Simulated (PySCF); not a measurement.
Isomers of C9H13F. Method: PySCF, PBE0-D3(BJ)/def2-SVP geometry optimisation, gas phase. One conformer each; no zero-point energy, no entropy. No frequencies were run at this level. Point groups hold within 0.08 Å.

Question: Rank from lowest to highest electronic energy at this level (kcal/mol).
A. `[CH3:1][CH2:2][C@@H:3]1[CH2:4][C@@H:5]2[CH:6]=[CH:7][C@@:8]1([F:9])[CH2:10]2` with C1–C2–C3–C4 -69°
B. `[CH:1]#[C:2][CH2:3]/[C:4]([CH3:5])=[C:6](/[CH3:7])[CH2:8][CH2:9][F:10]` with C2–C3–C4–C5 70°, C4–C6–C8–C9 91°, C6–C8–C9–F10 176°
C. `[CH2:1]=[CH:2][C:3]1=[CH:4][C@@H:5]([F:6])[C@@H:7]([CH2:8][CH3:9])[CH2:10]1` with C1–C2–C3–C4 -178°, C5–C7–C8–C9 -177°, C3–C4–C5–F6 -102°, C4–C5–C7–C8 -151°, C5–C7–C10–C3 22°, C2–C3–C10–C7 168°
D. `[CH2:1]=[CH:2][C@@H:3]1[CH2:4][C@H:5]2[CH2:6][CH2:7][C@H:8]2[C@H:9]1[F:10]` with C1–C2–C3–C4 -125°, C2–C3–C4–C5 -163°, C3–C4–C5–C6 -72°, C4–C5–C6–C7 108°, C5–C6–C7–C8 0°
E. `[CH2:1]=[CH:2][CH2:3][C@@H:4]1[CH2:5][C@@H:6]1/[CH:7]=[CH:8]\[CH2:9][F:10]` with C1–C2–C3–C4 -120°, C2–C3–C4–C5 -87°, C5–C6–C7–C8 161°, C7–C8–C9–F10 -175°
F. `[CH2:1]=[CH:2][C@@H:3]1[CH2:4][C@@H:5]2[CH2:6][C@:7]2([CH2:8][F:9])[CH2:10]1` with C1–C2–C3–C4 -121°, C6–C7–C8–F9 151°, C2–C3–C4–C5 -155°, C3–C4–C5–C6 83°, C4–C5–C6–C7 -96°, C5–C6–C7–C8 -111°
G. `[F:1][C:2]1=[C:3]=[CH:4][CH2:5][CH2:6][CH2:7][CH2:8][CH2:9][CH2:10]1` with C3–C4–C5–C6 66°, C4–C5–C6–C7 -58°, C5–C6–C7–C8 95°, C6–C7–C8–C9 -141°
H. `[CH3:1]/[C:2]1=[CH:3]/[CH2:4][C@H:5]([F:6])/[CH:7]=[CH:8]\[CH2:9][CH2:10]1` with C2–C3–C4–C5 -78°, C3–C4–C5–F6 -145°, C4–C5–C7–C8 -60°, C7–C8–C9–C10 58°
I. `[CH2:1]=[C:2]([CH3:3])[C@@H:4]1[CH2:5][CH2:6][CH2:7][CH:8]=[C:9]1[F:10]` with C1–C2–C4–C5 -103°, C2–C4–C5–C6 -167°, C4–C5–C6–C7 62°, C5–C6–C7–C8 -47°, C6–C7–C8–C9 16°
J. `[CH2:1]=[CH:2]/[C:3](=[CH:4]\[CH2:5][F:6])[C:7](=[CH2:8])[CH2:9][CH3:10]` with C1–C2–C3–C4 -161°, C3–C4–C5–F6 -169°, C2–C3–C7–C8 43°, C3–C7–C9–C10 65°
K. `[CH3:1][CH2:2][C@@:3]12[CH:4]=[CH:5][C@@:6]([F:7])([CH2:8][CH2:9]1)[CH2:10]2` with C1–C2–C3–C4 60°

Answer: K (0.0), A (1.4), I (6.1), C (8.4), D (14.4), H (16.0), F (19.9), G (32.1), J (37.6), E (44.3), B (53.0).

As drawn, the lowest has a quaternary carbon, which the highest lacks; the highest has a C≡C bond, which the lowest lacks. Neighbours under 2.5 kcal/mol apart (CC[C@@]12C=C[C@@](F)(CC1)C2 and CC[C@@H]1C[C@@H]2C=C[C@@]1(F)C2; C=C(C)[C@@H]1CCCC=C1F and C=CC1=C[C@@H](F)[C@@H](CC)C1; C=C[C@@H]1C[C@H]2CC[C@H]2[C@H]1F and C/C1=C/C[C@H](F)/C=C\CC1) can change places with a better method, another conformer or zero-point energy.

| SMILES | E (Eh) | E rel (kcal/mol) | dipole (D) | point group | A, B, C (MHz) |
| --- | --- | --- | --- | --- | --- |
| CC[C@@]12C=C[C@@](F)(CC1)C2 | -449.78373 | 0.0 | 1.95 | C1 | 2532, 1026, 950.9 |
| CC[C@@H]1C[C@@H]2C=C[C@@]1(F)C2 | -449.78153 | 1.4 | 1.78 | C1 | 1988, 1221, 1001 |
| C=C(C)[C@@H]1CCCC=C1F | -449.77405 | 6.1 | 1.72 | C1 | 2011, 1071, 852.0 |
| C=CC1=C[C@@H](F)[C@@H](CC)C1 | -449.77033 | 8.4 | 1.73 | C1 | 1918, 911.9, 666.5 |
| C=C[C@@H]1C[C@H]2CC[C@H]2[C@H]1F | -449.76082 | 14.4 | 1.78 | C1 | 2188, 1060, 861.0 |
| C/C1=C/C[C@H](F)/C=C\CC1 | -449.75818 | 16.0 | 2.29 | C1 | 2020, 1004, 729.5 |
| C=C[C@@H]1C[C@@H]2C[C@]2(CF)C1 | -449.75199 | 19.9 | 1.57 | C1 | 2222, 879.9, 733.2 |
| FC1=C=CCCCCCC1 | -449.73259 | 32.1 | 2.08 | C1 | 1751, 1132, 781.9 |
| C=C/C(=C\CF)C(=C)CC | -449.72377 | 37.6 | 1.61 | C1 | 1544, 842.5, 656.2 |
| C=CC[C@@H]1C[C@@H]1/C=C\CF | -449.71316 | 44.3 | 2.00 | C1 | 2983, 468.5, 434.8 |
| C#CC/C(C)=C(/C)CCF | -449.69921 | 53.0 | 2.14 | C1 | 1427, 916.1, 626.8 |

Question: As an exercise, what shares would exp(−E/RT) give at 500 K from these electronic energies alone (no entropy, no degeneracies)?

Answer: RT = 0.994 kcal/mol: CC[C@@]12C=C[C@@](F)(CC1)C2 79.9 %, CC[C@@H]1C[C@@H]2C=C[C@@]1(F)C2 19.9 %, C=C(C)[C@@H]1CCCC=C1F 0.2 %, C=CC1=C[C@@H](F)[C@@H](CC)C1 under 0.1 %, C=C[C@@H]1C[C@H]2CC[C@H]2[C@H]1F under 0.1 %, C/C1=C/C[C@H](F)/C=C\CC1 under 0.1 %, C=C[C@@H]1C[C@@H]2C[C@]2(CF)C1 under 0.1 %, FC1=C=CCCCCCC1 under 0.1 %, C=C/C(=C\CF)C(=C)CC under 0.1 %, C=CC[C@@H]1C[C@@H]1/C=C\CF under 0.1 %, C#CC/C(C)=C(/C)CCF under 0.1 %.

Time and hardware: 11 timed runs behind this (PBE0-D3(BJ)/def2-SVP geometry optimisation; inputs of 23 atoms) took 91 s to 13 min of wall time each (median 3.5 min), on one thread of Arm Neoverse V1 or Intel Xeon Platinum 8488C (where recorded). Some hosts were shared with other jobs.
